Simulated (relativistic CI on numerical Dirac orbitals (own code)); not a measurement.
Method of calculation: Dirac-Coulomb-Breit CI, KLI orbitals optimised for each configuration, model QED (radiative potential, 1s self-energy scaled to tabulated hydrogen-like ionisation energies up to Z = 110 and extrapolated), unscaled Slater integrals (own radial code, finite nucleus).

The strongest absorption lines from the ground level of an ion, among the configurations computed and to levels below about 50900 eV (vacuum wavelength in Å, gf): 0.2448 (0.018), 0.2487 (0.023), 0.2664 (0.038), 0.2759 (0.059), 0.3289 (0.098), 0.3666 (0.27), 0.9388 (0.63), 47.895 (0.004).

(1) Which ion is it?
A. Db102+
B. Fl113+
C. Fl111+
D. Fl109+

Results:

(1) C. Fl111+ has 3 electrons and the ground level 2s 2S_1/2; the strongest line goes to 2p 2P°_3/2. The pattern of lines fixes the number of electrons, and along that sequence the line energies rise steadily with the charge (about as its square where n changes within one kind of shell, about linearly where n is kept but much faster in heavy ions where fine structure, which grows about as Z⁴, sets the gap, and irregularly where shells cross), which fixes Z. Configurations outside the model, such as inner-shell arrays, can give stronger lines. At this charge energies of transitions that change n are usually good to better than 1 %, and those within a shell (Δn = 0) to a few per cent.

Cost: the calculation behind this took 0.47 s of wall time on one thread (processor not recorded).
